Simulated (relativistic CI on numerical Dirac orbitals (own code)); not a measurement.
## One change at a time: Rn³⁸⁺

Base calculation: Dirac-Coulomb-Breit CI, orbitals from a KLI potential per configuration, QED by a radiative potential, unscaled Slater integrals.

Configurations in the expansion (outside the closed core [Ar] 3d10): 4s2 4p6 4d10 4f2, 4s2 4p6 4d9 4f3, 4s2 4p6 4d10 4f 5s, 4s2 4p5 4d10 4f3, 4s2 4p6 4d10 4f 5p, 4s2 4p6 4d10 5s2, 4s 4p6 4d10 4f3, 4s2 4p6 4d10 5s 5p, 4s2 4p6 4d10 4f 5d, 4s2 4p6 4d9 4f2 5s, 4s2 4p6 4d10 5p2, 4s2 4p6 4d10 5s 5d, 4s2 4p6 4d9 4f 5s2, 4s2 4p6 4d10 4f 5f, 4s2 4p6 4d9 4f2 5p, 4s2 4p6 4d10 5p 5d. Levels of other configurations are missing.

The lowest level and the first level of each name with at least 55 % of one term (blank where a level has no safe partner in the second run):

```
                Level  Base (cm⁻¹)  Shift (cm⁻¹)
4s2 4p6 4d10 4f2 3H_4            0             0
4s2 4p6 4d10 4f2 3F_2        30469        -12579
4s2 4p6 4d10 4f2 3H_5        74396        -74396
4s2 4p6 4d10 4f2 3F_3        93267        -75377
4s2 4p6 4d10 4f2 3P_0       114785        -29963
4s2 4p6 4d10 4f2 3H_6       122914       -122914
4s2 4p6 4d10 4f2 3P_1       161270        -76448
4s2 4p6 4d10 4f2 3F_4       173581              
4s2 4p6 4d10 4f2 1I_6       183243       -102692
4s2 4p6 4d10 4f2 1S_0       324200       -121612
4s2 4p6 4d9 4f3 5G°_2      2079951        -62945
4s2 4p6 4d9 4f3 5D°_0      2146585       -120157
```

At this charge energies of transitions that change n are usually good to better than 1 %, and those within a shell (Δn = 0) to a few per cent. Terms inside the open d or f shell come out 10 to 20 % too wide with unscaled integrals.

Task: One thing was changed in a second run, which moved the levels as shown. Which?
A. QED terms removed
B. only the first 3 configurations
C. P86 correlation estimate
D. Breit term removed
E. non-relativistic limit
F. configuration mixing switched off

Result: E. Non-relativistic limit. Without relativity the fine structure collapses and s electrons lose their extra binding.

LS names give the leading component of a level, which can be under half, so a name can repeat, a term be missing and a line seem to break the LS rules.

Cost: of two timed runs behind this, the shorter took 1.5 s of wall time and the longer 1.7 s, on one thread (processor not recorded).
